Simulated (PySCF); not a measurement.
Screening by computed properties: pick the candidate that meets the target.

Species are written as SMILES; each is one conformer at its optimised geometry, gas phase (atoms past krypton carry core potentials, spin–orbit coupling is left out). Electronic properties by PySCF.

Dipoles, sizes and rotational constants follow the conformer. The torsions of the flexible species, by atom-mapped SMILES:
- `[CH3:1][SiH2:2][O:3][GeH3:4]`: C1–Si2–O3–Ge4 65°
- `[CH3:1][CH:2]([CH3:3])[C:4]1=[CH:5][O:6][BH2-:7][O+:8]=[CH:9]1`: C1–C2–C4–C5 -106°
- `[NH3+:1][BH2-:2][O:3][SiH3:4]`: N1–B2–O3–Si4 179°

Problem. Wanted: vertical ionisation energy between 9.6 eV and 13 eV (ΔSCF CAM-B3LYP/def2-SVPD) and lowest singlet excitation above 6.6 eV (TDDFT CAM-B3LYP/def2-SVPD), at PBE0-D3(BJ)/def2-SVP geometries. Which candidate meets both?
A. `[NH2][GeH3]`
B. `C[SiH2][O][GeH3]`
C. `CC(C)C1=CO[BH2-][O+]=C1`
D. `[SiH3][BiH2]`
E. `[H][H]`
F. `[NH3+][BH2-]O[SiH3]`

Solution. B. Computed values:
```
                species  vertical ionisation energy  lowest singlet excitation
CC(C)C1=CO[BH2-][O+]=C1                     8.99 eV                    3.80 eV
    [NH3+][BH2-]O[SiH3]                     9.18 eV                    5.88 eV
           [SiH3][BiH2]                     9.32 eV                    5.69 eV
            [NH2][GeH3]                     9.86 eV                    6.19 eV
       C[SiH2][O][GeH3]                    10.36 eV                    7.01 eV
                 [H][H]                    16.29 eV                   12.56 eV
```

Problem. Wanted: electronic spatial extent ⟨r²⟩ about the centre of nuclear charge between 300 bohr² and 1000 bohr² (CAM-B3LYP/def2-SVPD) and lowest triplet excitation (Tamm–Dancoff) below 5 eV (TDA CAM-B3LYP/def2-SVPD), at PBE0-D3(BJ)/def2-SVP geometries. Which candidate meets both?
A. `[H][H]`
B. `[H][Ga]([H])[CH](C)C`
C. `[NH3+][BH2-]O[SiH3]`
D. `C[SiH2][O][GeH3]`
E. `CC(C)C1=CO[BH2-][O+]=C1`

Solution. B. Computed values:
```csv
species,electronic spatial extent ⟨r²⟩ about the centre of nuclear charge,lowest triplet excitation (Tamm–Dancoff)
[H][H],5 bohr²,10.02 eV
[NH3+][BH2-]O[SiH3],571 bohr²,5.79 eV
[H][Ga]([H])[CH](C)C,599 bohr²,4.11 eV
C[SiH2][O][GeH3],890 bohr²,6.64 eV
CC(C)C1=CO[BH2-][O+]=C1,1318 bohr²,2.57 eV
```

Problem. Wanted: smallest rotational constant between 2.4 GHz and 1000 GHz (PBE0-D3(BJ)/def2-SVP) and static isotropic polarisability below 50 au (CAM-B3LYP/def2-SVPD), at PBE0-D3(BJ)/def2-SVP geometries. Which candidate meets both?
A. `[H][H]`
B. `CC(C)C1=CO[BH2-][O+]=C1`
C. `[NH2][GeH3]`
D. `[NH3+][BH2-]O[SiH3]`
E. `[SiH3][BiH2]`
F. `C[SiH2][O][GeH3]`

Solution. C. Computed values:
```
                species  smallest rotational constant  static isotropic polarisability
CC(C)C1=CO[BH2-][O+]=C1                     0.984 GHz                          93.0 au
       C[SiH2][O][GeH3]                     1.315 GHz                          72.8 au
    [NH3+][BH2-]O[SiH3]                     2.276 GHz                          60.1 au
           [SiH3][BiH2]                     2.438 GHz                          84.2 au
            [NH2][GeH3]                     9.332 GHz                          42.0 au
                 [H][H]                  1731.980 GHz                           5.4 au
```

Wall-clock times with 2 to 20 atoms in the input: PBE0-D3(BJ)/def2-SVP geometry optimisation (6 runs), 0.49 s to 11 min each; TDDFT CAM-B3LYP/def2-SVPD (7 runs), 0.2 s to 8.9 min each. They ran on one thread of various AMD EPYC, Arm Neoverse and Intel Xeon processors (where recorded). This isn't a like-for-like benchmark. Some hosts were shared with other jobs.
